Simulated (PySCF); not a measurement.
# NMR parameters of Mo(C(OMe)Me)(CO)5

Mo(C(OMe)Me)(CO)5, C8H6MoO6, point group C1.

Geometry:
```csv
atom,x (Å),y (Å),z (Å)
Mo1,0.180,-0.127,-1.049
C2,0.151,-0.180,1.121
C3,1.174,-0.943,1.906
O4,-0.639,0.401,1.981
C5,-1.713,1.236,1.578
H6,2.086,-0.322,1.951
H7,0.843,-1.141,2.937
H8,1.456,-1.876,1.402
H9,-2.102,1.693,2.495
H10,-2.498,0.636,1.099
H11,-1.363,2.011,0.885
C12,0.321,-0.167,-3.081
O13,0.400,-0.190,-4.224
C14,2.222,-0.125,-0.952
O15,3.367,-0.126,-0.923
C16,-1.848,-0.125,-1.279
O17,-2.978,-0.124,-1.478
C18,0.189,1.915,-1.111
O19,0.196,3.059,-1.176
C20,0.179,-2.172,-1.017
O21,0.190,-3.316,-0.996
```

GIAO calculations in PySCF 2.14 on the PBE0-D3(BJ)/def2-SVP structure: isolated species, scalar relativity only through the core potential, equivalent atoms averaged; basis pcSseg-1 (def2-TZVP on Mo).

Question: Give the isotropic shieldings (ppm) with PBE0, wB97X-D.

Answer: 
| atoms | environment | PBE0 | wB97X-D |
| --- | --- | --- | --- |
| O13 | oxygen bonded to C | -120.2 | -122.3 |
| O15/O17/O19/O21 | oxygen bonded to C | -89.5 | -91.4 |
| O4 | oxygen bonded to 2 C | -76.2 | -73.1 |
| C2 | carbon bonded to C, Mo, O | -179.9 | -188.8 |
| C12 | carbon bonded to Mo, O | -42.9 | -45.3 |
| C14/C16/C18/C20 | carbon bonded to Mo, O | -35.6 | -37.6 |
| C5 | carbon bonded to O, 3 H | 117.5 | 117.3 |
| C3 | carbon bonded to C, 3 H | 133.6 | 133.4 |
| H9/H10/H11 | hydrogen on a carbon bonded to O | 26.64 | 26.76 |
| H6/H7/H8 | hydrogen on a carbon bonded to C | 28.27 | 28.42 |
| HOMO–LUMO gap (eV) | – | 4.40 | 7.66 |

Question: And the chemical shifts, against references computed in the same way?

Answer: 
| atoms | nucleus, reference | PBE0 | wB97X-D |
| --- | --- | --- | --- |
| O13 | ¹⁷O, H2O | 454.7 | 455.5 |
| O15/O17/O19/O21 | ¹⁷O, H2O | 424.1 | 424.6 |
| O4 | ¹⁷O, H2O | 410.7 | 406.3 |
| C2 | ¹³C, TMS | 364.3 | 373.4 |
| C12 | ¹³C, TMS | 227.3 | 229.9 |
| C14/C16/C18/C20 | ¹³C, TMS | 220.0 | 222.2 |
| C5 | ¹³C, TMS | 66.9 | 67.3 |
| C3 | ¹³C, TMS | 50.8 | 51.1 |
| H9/H10/H11 | ¹H, TMS | 4.62 | 4.62 |
| H6/H7/H8 | ¹H, TMS | 2.99 | 2.96 |

Question: Which part of the shielding of O13 depends on the functional?

Answer: Diamagnetic: PBE0 400, wB97X-D 401 ppm; paramagnetic: PBE0 -521, wB97X-D -523 ppm. The diamagnetic part, set mainly by inner electrons, hardly moves; the paramagnetic part goes with low-lying magnetically allowed excitations and carries the spread.

Mo is described by an effective core potential, so it has no shielding of its own here; spin–orbit effects on the atoms bonded to it, which can be large, are absent, and the values of these neighbours are rough. Unscaled 17O shifts of doubly bonded oxygen tend to come out too high, by tens of ppm or more. Experimental scales use liquid or dissolved standards, which lie at an offset from isolated H2O (liquid H2O: subtract about 36 ppm).

Wall time of the runs with 21 atoms in the input: wB97X-D/pcSseg-1 Mo:def2-TZVP NMR shielding, 69 s; PBE0/pcSseg-1 Mo:def2-TZVP NMR shielding, 78 s. They ran on 2 threads of Intel Xeon 6975P-C. The times give a sense of scale, and aren't a controlled comparison. The hosts were shared, so the times are rough.
